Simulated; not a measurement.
A set of 12 reactions (ligand exchange), with CCSD(T)/CBS values in kJ/mol:

| reaction | ΔE |
| --- | --- |
| `N[Si](N)(O)[SiH3]` + `CC(F)S` → `CC(F)S[SiH3]` + `N[SiH](N)O` | -60.4 |
| `CBN(C)[SiH3]` + `O[SiH2][SiH3]` → `CBO[SiH2][SiH3]` + `CN[SiH3]` | -1.2 |
| `N[CH]([SiH3])[InH2]` + `CC=N` → `C/C=[N]\[InH2]` + `NC[SiH3]` | -32.8 |
| `[OH][Ti]([F])([F])[Cl]` + HBr → `[F][Ti]([F])([Cl])[Br]` + H₂O | -22.3 |
| `[SiH3][SiH]([SiH3])[SiH3]` + `O[SiH2]N[SiH3]` → `[SiH3]N[SiH2]O[SiH3]` + `[SiH3][SiH2][SiH3]` | -90.0 |
| `N[SiH2][SiH](O)O` + H–F → `N[SiH2][SiH](O)F` + H₂O | -39.9 |
| `O[SiH](S)I` + NH₃ → `N[SiH](S)I` + H₂O | 35.2 |
| `BC1(F)CC1` + `N=C=O` → `BN=C=O` + `FC1CC1` | -80.8 |
| `N[Si](N)(O)[SiH3]` + `N[SiH2]CS` → `N[SiH2]CS[SiH3]` + `N[SiH](N)O` | -64.9 |
| `C[O][AlH][N](C)C` + NH₃ → `C[N](C)[AlH][NH2]` + CH₃OH | 46.2 |
| `C[BH][Sb]([F])[F]` + H–F → `[F][Sb]([F])[F]` + `BC` | -96.1 |
| `N[CH](F)[InH2]` + H₂S → `[SH][InH2]` + `NCF` | -144.6 |

Program: an electronic-structure code. Geometries: PBE0-D4/def2-TZVP. ΔE: electronic, gas phase. CBS: MP2 limit from def2 TZ/QZ plus the TZ coupled-cluster correction, frozen cores. This one scheme is used for every species. DFT in def2-TZVPP. Elements past krypton have def2 core potentials. For Br, I, In, Sb, Ti outer-core shells are correlated without core-valence functions, which leaves a few kJ/mol of doubt a bond. Scalar relativity is left out up to krypton. One conformer a species, not always the lowest.

(1) Give the mean, mean absolute and largest difference (level minus CCSD(T)/CBS, kJ/mol) for: PBE-D4, r2SCAN-D4, PBE0-D4, ωB97X-V, ωB97M-V, PBE, r2SCAN, PBE0, MP2/def2-TZVPP, CCSD(T)/def2-TZVPP, MP2/def2-QZVPP, SCS-MP2/def2-QZVPP, HF/CBS(def2), CCSD/CBS(def2). (Best estimate.)

The largest T1 diagnostic in the set is 0.024, for `[OH][Ti]([F])([F])[Cl]` (customary mark 0.02).

CCSD(T)/CBS is a level of theory with its own doubt, and the functionals carry their triple-zeta basis error, so these figures describe this set and don't rank the functionals.

## Answers

(1) The calculation gave: 
```tsv
level	mean	mean absolute	largest
PBE-D4	5.9	6.1	25.3
r2SCAN-D4	0.4	3.6	-9.4
PBE0-D4	3.6	4.7	17.2
ωB97X-V	0.8	4.1	14.6
ωB97M-V	0.2	2.8	10.9
PBE	4.8	6.4	25.1
r2SCAN	0.1	3.9	-10.9
PBE0	2.6	4.6	17.0
MP2/def2-TZVPP	-1.4	3.4	-7.8
CCSD(T)/def2-TZVPP	1.8	2.2	5.9
MP2/def2-QZVPP	-2.8	3.8	-9.3
SCS-MP2/def2-QZVPP	-3.8	4.6	-11.5
HF/CBS(def2)	-11.0	15.7	-34.1
CCSD/CBS(def2)	-0.8	2.0	6.9
```

Wall-clock times of runs on species here (2 to 16 atoms): PBE-D4/def2-TZVPP single point (42 runs), 0.2 to 7 s each on 2 to 4 threads, plus one NVIDIA H100 GPU for 4 of the runs; B97M-V/def2-TZVPP single point (37 runs), 0.45 to 17 s each on 2 to 4 threads, plus one NVIDIA H100 GPU for one of the runs; MP2/def2-QZVPP single point (32 runs), 3.1 to 51 s each on 2 to 4 threads, plus one NVIDIA H100 GPU for 4 of the runs; PBE0-D4/def2-TZVP vibrational analysis (37 runs), 0.8 s to 4.3 min each on 2 to 4 threads, plus one NVIDIA H100 GPU for one of the runs. They ran on various AMD EPYC, Arm Neoverse and Intel Xeon processors (where recorded). Some hosts and some GPUs were shared with other jobs. The program was a development build.
